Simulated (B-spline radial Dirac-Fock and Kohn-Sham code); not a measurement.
Form factor and incoherent scattering function of Pt⁶⁺

System: platinum as Pt⁶⁺ in the configuration [Xe] 4f14 5d4, inside a Watson sphere of charge -6 and radius 3 Å (a model of the Madelung potential; inside it an electron's potential energy is raised by 28.8 eV).

Calculated with a B-spline atomic structure program, using Dirac-Fock densities. f₀ is the Fourier transform of the spherical electron density, S the Waller-Hartree incoherent function, and s = sin θ/λ. The electron scattering factor follows from the Mott-Bethe formula f_e = 0.023934 Å⁻¹·(Z − f₀)/s².

```
s (Å⁻¹)      f₀       S  f_e (Å)
      0  72.000   0.000        –
   0.06  71.290   0.678   44.612
   0.07  71.038   0.913   34.006
   0.08  70.750   1.178   27.111
    0.1  70.074   1.790   18.971
   0.12  69.270   2.494   14.510
   0.14  68.353   3.269   11.780
   0.16  67.337   4.095    9.969
   0.19  65.658   5.396    8.182
   0.23  63.209   7.175    6.692
   0.28  59.961   9.378    5.507
   0.33  56.674  11.513    4.687
   0.39  52.855  13.982    3.957
   0.46  48.727  16.741    3.311
   0.55  44.028  20.066    2.688
   0.66  39.127  23.695    2.136
   0.78  34.599  27.087    1.707
   0.93  29.829  30.713    1.333
    1.1  25.413  34.326    1.040
   1.31  21.277  38.306    0.791
   1.56  17.956  42.510    0.591
   1.86  15.462  46.867    0.433
   2.21  13.438  50.938    0.316
```

f₀ starts at the number of electrons, 72, and has fallen to half at s ≈ 0.74 Å⁻¹. The sum of ⟨r²⟩ over the electrons is 27.14 bohr². For an ion f_e diverges as s goes to zero, because of the net charge.
